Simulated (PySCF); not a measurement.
An unknown is described by computed data only.

Formula: C4H9FO2S.

| Property | Result |
| --- | --- |
| Triplet | lowest triplet excitation (Tamm–Dancoff): 7.18 eV [TDA PBE0/def2-SVPD] |
| 1H NMR | chemical shifts (computed TMS as zero) by class: 5.41 (2 H), 3.09 (2 H), 2.70 (2 H), 1.58 (3 H) ppm [GIAO PBE0/pcSseg-1] |
| Rotational structure | rotational constants A, B, C: 4.170, 0.877, 0.860 GHz [GFN2-xTB] |
| UV, first state | lowest singlet excitation: 7.46 eV (166 nm, f = 0.001) [TDDFT PBE0/def2-SVPD] |
| 13C NMR | chemical shifts (computed TMS as zero) by class: 79.6 (1 C), 60.7 (1 C), 58.1 (1 C), 4.6 (1 C) ppm [GIAO PBE0/pcSseg-1] |
| Polarisability | 76.7 au [PBE0/def2-SVPD] |

The electronic properties come from PySCF, for the isolated species, density fitting. Levels stand in brackets. The structure is a single GFN2-xTB conformer in the gas phase; no vibrational or solvent corrections. NMR values are class means; diastereotopic atoms form classes of their own.

**Question.** Propose a structure and show how it fits.

**Answer.** Numbering: `[CH3:1][CH2:2][S:3](=[O:4])(=[O:5])[CH2:6][CH2:7][F:8]`. 4 carbons fall into 4 classes; from least to most shielded: sp3 C–F carbon [C7] (79.6 ppm), sp3 carbon bound to sulfur [C6] (60.7 ppm), sp3 carbon bound to sulfur [C2] (58.1 ppm), methyl carbon [C1] (4.6 ppm). Hydrogen classes from least to most shielded: 2 H on an sp3 C–F carbon, C7 (5.41 ppm), 2 H on an sp3 carbon bound to sulfur, C6 (3.09 ppm), 2 H on an sp3 carbon bound to sulfur, C2 (2.70 ppm), 3 H on a methyl carbon, C1 (1.58 ppm). The optimised geometry has point group Cs and is an asymmetric top. Structure: `CCS(=O)(=O)CCF`. Computed isomers that give other values at the same levels: `CCS(=O)(=O)[C@@H](C)F` (13C chemical shifts (computed TMS as zero) by class: 110.2 (1 C), 51.9 (1 C), 14.1 (1 C), 4.6 (1 C) ppm); `CC(C)(F)S(C)(=O)=O` (13C chemical shifts (computed TMS as zero) by class: 115.0 (1 C), 40.0 (1 C), 21.4 (2 C) ppm); `C[C@H](F)CS(C)(=O)=O` (13C chemical shifts (computed TMS as zero) by class: 90.4 (1 C), 68.4 (1 C), 48.9 (1 C), 22.5 (1 C) ppm). The assignments are read from this structure; whether some other isomer fits the data as well wasn't checked.

Conformer computed: `[CH3:1][CH2:2][S:3](=[O:4])(=[O:5])[CH2:6][CH2:7][F:8]`: C1–C2–S3–O4 65°, C2–S3–C6–C7 180°, S3–C6–C7–F8 180°.

Wall time of the runs with 17 atoms in the input: PBE0/pcSseg-1 NMR shielding (4 runs), 27 to 52 s each; TDDFT PBE0/def2-SVPD, 97 s. They ran on one thread of Arm Neoverse N1 or Arm Neoverse V2 (where recorded). This isn't a like-for-like benchmark. Some hosts were shared with other jobs, which can slow a run.
